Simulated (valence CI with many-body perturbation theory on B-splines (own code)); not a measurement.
Results of a calculation; reference values are marked as such.
Sensitivity of CI+MBPT for Bh74+

Method: relativistic CI+MBPT: five valence electrons over a frozen Dirac-Fock core [Ar] 3d10, a basis of 6 s, 6 p, 5 d, 3 f, 1 g functions for each j, with the one-electron correlation potential Σ1, the two-electron term Σ2, the three-electron term Σ3, Breit, model QED; selected CI, second order for the rest, scaled by the run's own slope (own B-spline code, finite nucleus).

The last digits are not significant, and no measured levels were compared; by estimate large intervals hold to a few tenths of a per cent, small ones and those within an open d or f shell to about a per cent. Among the levels kept, up to 450 cm⁻¹ of a level comes from second order outside the variational space, and about a tenth of that is noise between levels of different J, which matters for small intervals.

The reference run has the lowest level (4s^2 4p1/2^2 4p3/2) J=3/2 and an ionisation energy of 5828.40 eV. Its largest variational space holds 10000 state functions.

Levels are named by their leading jj configuration (3d3/2^4 stands for four electrons in 3d with j = 3/2), which in mixed levels can hold well under half, so a name can repeat and another be missing. Letters in brackets count levels of one name in rising energy.

Changed runs:
A. scale of Σ2 1 → 0.8; screening of Σ1 on → off
B. core polarisation of operators on → off
C. Breit term on → off; QED terms on → off
D. Davidson tolerance 2e-05 → 0.03 (bad on purpose)

Excitation energies of the reference run in cm⁻¹, and shifts in cm⁻¹:

```csv
Level,Reference,A,B,C,D
(4s^2 4p1/2^2 4d3/2) J=3/2,2246910,+431,0,+15250,0
(4s^2 4p1/2^2 4d5/2) J=5/2,3446150,+1460,0,+30746,+0.1
(4s^2 4p1/2 4p3/2^2) J=3/2,5755770,-871,0,+62226,0
(4s^2 4p1/2 4p3/2^2) J=5/2,5796890,-127,0,+55676,+0.1
(4s^2 4p1/2^2 4f5/2) J=5/2,5883400,+1041,0,+49530,+0.5
(4s^2 4p1/2 4p3/2^2) J=1/2,5918670,-540,0,+61435,0
(4s^2 4p1/2^2 4f7/2) J=7/2,6237850,+1607,0,+51498,0
(4s 4p1/2^2 4p3/2^2) J=5/2,7353530,-626,0,+65286,+0.1
(4s 4p1/2^2 4p3/2^2) J=1/2,7562100,+84,0,+63235,0
(4s 4p1/2^2 4p3/2^2) J=3/2,7574890,+539,0,+64942,+0.1
(4s^2 4p1/2 4p3/2 4d3/2) J=5/2 [a],7983760,-517,0,+79940,+0.2
(4s^2 4p1/2 4p3/2 4d3/2) J=3/2 [a],7998250,-314,0,+78722,+0.1
Ionisation energy (eV),5828.40,-0.09,0,+7.19,0
```

No effect on these energies: B.

Timing: 5 timed runs behind this took 26 to 28 s of wall time each (median 27 s), on one thread of Arm Neoverse V2. The hosts were shared with other jobs, which can slow a run.
